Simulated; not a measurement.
**Counterpoise correction, worked out**

The pair of CO (SMILES [C-]#[O+], atoms 1–2) and Si₂H₆ (SMILES [SiH3][SiH3], atoms 3–10), both closed shells, in one local arrangement (a lower one may exist), relaxed at PBE0-D4/def2-TZVP:

```
atom    x (Å)    y (Å)    z (Å)
  C1   0.1038  -0.6780  -3.6252
  O2   0.6213  -0.1928  -2.7539
 Si3  -1.0536   0.7688   0.7443
 Si4   0.8753  -0.5502   0.8439
  H5  -0.8382   2.0494   1.4701
  H6  -1.4085   1.0768  -0.6668
  H7  -2.1958   0.0533   1.3744
  H8   1.1973  -0.8671   2.2617
  H9   2.0305   0.1667   0.2422
 H10   0.6679  -1.8270   0.1093
```

Program: an electronic-structure code. Basis: def2-TZVPPD. Cores are frozen in the correlated methods.

CCSD(T) total energies in eV:

| system | geometry | basis functions | energy |
| --- | --- | --- | --- |
| pair | pair | all | -18907.92630 |
| CO | as in the pair | all (partner as ghosts) | -3079.25403 |
| Si₂H₆ | as in the pair | all (partner as ghosts) | -15828.64580 |
| CO | as in the pair | its own | -3079.24806 |
| Si₂H₆ | as in the pair | its own | -15828.63937 |
| CO | free (PBE0-D4 minimum) | its own | -3079.24784 |
| Si₂H₆ | free (PBE0-D4 minimum) | its own | -15828.63943 |

Question: Work out the interaction energy with and without the counterpoise correction, the superposition error, and the binding energy from the relaxed fragments.

Answer: Without correction: -18907.92630 − (-3079.24806) − (-15828.63937) = -0.03887 eV.
With correction (each fragment in the whole basis): -18907.92630 − (-3079.25403) − (-15828.64580) = -0.02647 eV = -0.61 kcal/mol.
The superposition error is the difference, 0.01240 eV, 32 % of the uncorrected value: each fragment borrows its partner's functions.
Deformation from the free shapes: -0.00022 eV for CO and 0.00006 eV for Si₂H₆ (a small negative value is possible, since the free shapes are minima of another method).
Binding energy from relaxed fragments: -0.02647 + (-0.00022) + 0.00006 = -0.02663 eV = -0.61 kcal/mol (electronic, without zero-point energy; negative means bound). For comparison, the corrected interaction energy by CCSD(T) at an estimated basis limit (MP2 extrapolated from triple and quadruple zeta, plus CCSD(T) − MP2 in triple zeta) is -0.031 eV; triple zeta with the correction binds less.

No T1 diagnostic of these runs exceeds 0.020.

For scale, one of the runs: CCSD(T)/def2-TZVPPD, 275 basis functions, launched by `dft run in.yaml --threads 4 --pin off --events-out ev --progress --plain --max-ram 9574MiB`. Time: 2.1 min of wall clock on 4 CPU threads of an Arm Neoverse V2; the host was shared. Peak host memory: 7 GiB.
